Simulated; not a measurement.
Species: neutral protactinium. Configuration: [Rn] 5f2 6d1 7s2. Method: Dirac Kohn-Sham, PBE, spin-unpolarised, spherical densities, point nucleus; open shells fill j = l - 1/2 first; computed with a radial shooting solver on a logarithmic mesh with Libxc functionals.

Spin-orbit splittings of the eigenvalues, e(l+1/2) - e(l-1/2), with zeta = 2 splitting/(2l+1) and mean radii in bohr:

shell,occ.,splitting (eV),zeta (eV),<r> j=l-1/2,<r> j=l+1/2
2p,6,3628,2418,0.04660,0.05670
3p,6,833.4,555.6,0.1406,0.1588
3d,10,170.0,67.98,0.1370,0.1424
4p,6,216.0,144.0,0.3242,0.3605
4d,10,39.82,15.93,0.3579,0.3688
4f,14,10.26,2.933,0.3597,0.3651
5p,6,50.22,33.48,0.7118,0.7910
5d,10,7.399,2.960,0.8917,0.9202
5f,2,0.6885,0.1967,1.605,1.678
6p,6,8.119,5.413,1.699,1.940
6d,1,0.4517,0.1807,3.250,3.474

The calculation behind this took 0.25 s of wall time on one thread (processor not recorded).
